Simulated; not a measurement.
Species: Bh. Configuration: [Rn] 5f14 6d5 7s2.

Method: scalar-relativistic Kohn-Sham, PBE, spin-polarised, spherical densities, point nucleus; open shells are filled with parallel spins first (spin-orbit coupling, left out, can overturn this in heavy ions); hard spherical wall at 2.5 bohr; computed with a radial shooting solver on a logarithmic mesh with Libxc functionals.

Energy parts (eV):
| part | energy |
|---|---|
| total | -1130952.78 |
| kinetic | 1460950.73 |
| electron-nucleus | -2987184.68 |
| Hartree | 412402.61 |
| exchange-correlation | -17121.44 |

Orbitals (lengths in bohr, moments of r in powers of bohr; r(90%) holds 90 % of the orbital's charge):
orbital  occ.  eigenvalue (eV)   <1/r>  r(90%)      <r^2>      <r>
1s up       1        -170752.7   169.8  0.0201  0.0001632  0.01062
1s down     1        -170752.7   169.8  0.0201  0.0001632  0.01062
2s up       1        -33964.02   39.96  0.0704   0.002392  0.04463
2s down     1        -33963.78   39.96  0.0704   0.002392  0.04463
2p up       3        -26164.25   29.46  0.0725   0.002397  0.04412
2p down     3        -26164.03   29.46  0.0725   0.002397  0.04412
3s up       1        -8945.578   14.35   0.171    0.01549   0.1161
3s down     1        -8945.493   14.35   0.171    0.01549   0.1161
3p up       3        -6853.286   11.50   0.187    0.01808   0.1247
3p down     3        -6853.198   11.50   0.187    0.01808   0.1247
3d up       5        -5486.677   10.43   0.177    0.01533   0.1146
3d down     5        -5486.512   10.43   0.177    0.01533   0.1146
4s up       1        -2453.883   6.272   0.355    0.06956   0.2482
4s down     1        -2453.687   6.272   0.355    0.06957   0.2482
4p up       3        -1777.143   5.190   0.397    0.08635   0.2758
4p down     3        -1776.969   5.190   0.397    0.08634   0.2758
4d up       5        -1256.499   4.660   0.419    0.09314   0.2848
4d down     5        -1256.290   4.660   0.419    0.09313   0.2848
4f up       7        -754.5805   4.311   0.415    0.08556   0.2721
4f down     7        -754.3794   4.311   0.415    0.08555   0.2721
5s up       1        -573.3336   2.939   0.697     0.2745   0.4955
5s down     1        -572.8398   2.939   0.697     0.2746   0.4956
5p up       3        -352.3998   2.429   0.808     0.3652   0.5704
5p down     3        -351.9783   2.428   0.808     0.3653   0.5705
5d up       5        -168.0023   2.055   0.943     0.4822   0.6518
5d down     5        -167.6051   2.056   0.942     0.4812   0.6513
5f up       7          -0.4168   1.541    1.32     0.8456   0.8482
5f down     7           0.5389   1.555    1.30     0.8250   0.8387
6s up       1         -65.1498   1.257    1.51      1.266    1.067
6s down     1         -63.3159   1.271    1.50      1.245    1.058
6p up       3         -12.6263  0.9862    1.80      1.831    1.293
6p down     3          -9.5013  0.9979    1.79      1.807    1.283
6d up       5          33.8675  0.8340    1.98      2.380    1.485
6d down     0          37.7236  0.8384    1.98      2.369    1.481
6f up       0          85.6387  0.8623    2.09      2.688    1.557
6f down     0          89.2897  0.8514    2.09      2.707    1.565
7s up       1          53.3731  0.8731    2.11      2.766    1.583
7s down     1          56.6890  0.8654    2.11      2.782    1.590
7p up       0          93.7780  0.9213    2.15      2.716    1.549
7p down     0          96.5079  0.9161    2.15      2.735    1.555
7d up       0         145.8953  0.9694    2.18      2.588    1.497
7d down     0         148.4218  0.9695    2.18      2.595    1.498

The highest occupied level is 7s down at 56.689 eV. The configuration is held as typed, so some empty levels lie below it. Summed over all electrons, <r^2> = 53.22 bohr^2, which gives a Langevin (diamagnetic) susceptibility term of -42.2 x 10^-6 cm^3/mol.

Run time: the calculation behind this needed 0.41 s of wall time on one thread (processor not recorded).
